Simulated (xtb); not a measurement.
Here is a job for xtb.
```
$ xtb mol.xyz --gfn 2 --uhf 1 --opt vtight --json

# file mol.xyz
7

C      1.07619978     0.12102955    -0.23666937
N      0.09585327     1.02574892     0.10432645
C     -1.04145787     0.20387644     0.24075920
N     -0.70607011    -1.06584338    -0.00820137
N      0.62240417    -1.11061136    -0.25242795
H      2.09256094     0.34454395    -0.33745718
H     -2.01436774     0.55633229     0.39651476
```

What does this run give for the dipole moment, total energy at the end of the optimisation?


```
Property                                           Value
-------------------------------------------  -----------
dipole moment                                     0.67 D
total energy at the end of the optimisation  -13.9729 Eh
```

xtb's default electronic smearing spreads this radical's hole over two nearly degenerate orbitals (occupations 1.62 and 1.38), so both values belong to a fractionally occupied mix, not to a single doublet configuration.
